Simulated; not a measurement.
Reading a saddle point

A first-order saddle point of CH$_{8}$GaN, closed shell, PBE0-D4/def2-TZVP, with one imaginary mode of 1221i cm⁻¹:

```
11
angstrom
Ga -1.5540 0.1339 -0.0181
H -1.1462 -1.7051 0.1918
H -1.7257 0.3483 -1.5549
H -2.5624 0.4516 1.1302
H -0.3598 -1.2027 0.4521
N 0.3248 0.0734 0.5662
C 1.4052 0.3277 -0.3651
H 0.5233 0.4216 1.4941
H 1.2108 -0.2047 -1.3007
H 1.5203 1.3898 -0.6170
H 2.3635 -0.0336 0.0214
```

Program: an electronic-structure code. Basis: def2-TZVPP and def2-QZVPP. Cores are frozen in the correlated methods. Filled d shells of the heavier atoms are correlated. The def2 sets are not built for correlating such inner shells, so the correlated values are less sure here. Extrapolation: Hartree–Fock as exp(−7.88 √X), correlation as X^−2.97.

Problem. Which contacts change along the imaginary mode, and what lies on either side? (Judge from chemistry; the calculation decides.)

Solution. Computed: The step is CH₅N ([CH3][NH2]) + GaH₃ → CH₆GaN ([CH3][NH][GaH2]) + H₂, with the molecules in contact on both sides. Shortening one way: Ga1–N6, H2–H5; lengthening the same way: Ga1–H2, H5–N6.
```json
{"pair": "Ga1–N6", "one side (Å)": "2.13", "saddle (Å)": "1.97", "other side (Å)": "1.82"}
{"pair": "H2–H5", "one side (Å)": "3.02", "saddle (Å)": "0.97", "other side (Å)": "0.75"}
{"pair": "Ga1–H2", "one side (Å)": "1.58", "saddle (Å)": "1.90", "other side (Å)": "4.28"}
{"pair": "H5–N6", "one side (Å)": "1.01", "saddle (Å)": "1.45", "other side (Å)": "2.74"}
```

Problem. Which side is lower, and how far does the saddle lie above each? (An estimate is asked for; the value comes from the calculation.)

Solution. By the calculation: The side with Ga1–H2, H5–N6 short is lower by 68.0 kJ/mol; the saddle lies 170.0 kJ/mol above it and 102.0 kJ/mol above the other (CCSD(T) at an estimated basis limit (MP2 extrapolated from triple and quadruple zeta, plus CCSD(T) − MP2 in triple zeta); electronic energies).

No T1 diagnostic of these runs exceeds 0.015.

The step is the kind of exchange with an N–H group that builds nitride films in atomic layer and chemical vapour deposition.

Labels in which every atom is bracketed show which atoms are joined, not bond orders.

For scale, one of the runs: CCSD(T)/def2-TZVPP, 222 basis functions, launched by `dft run in.yaml --threads 4 --pin off --events-out ev --progress --plain --max-ram 9574MiB`. Time: 80 s of wall clock on 4 CPU threads of an Arm Neoverse V2; the host was shared. Peak host memory: 3.5 GiB.
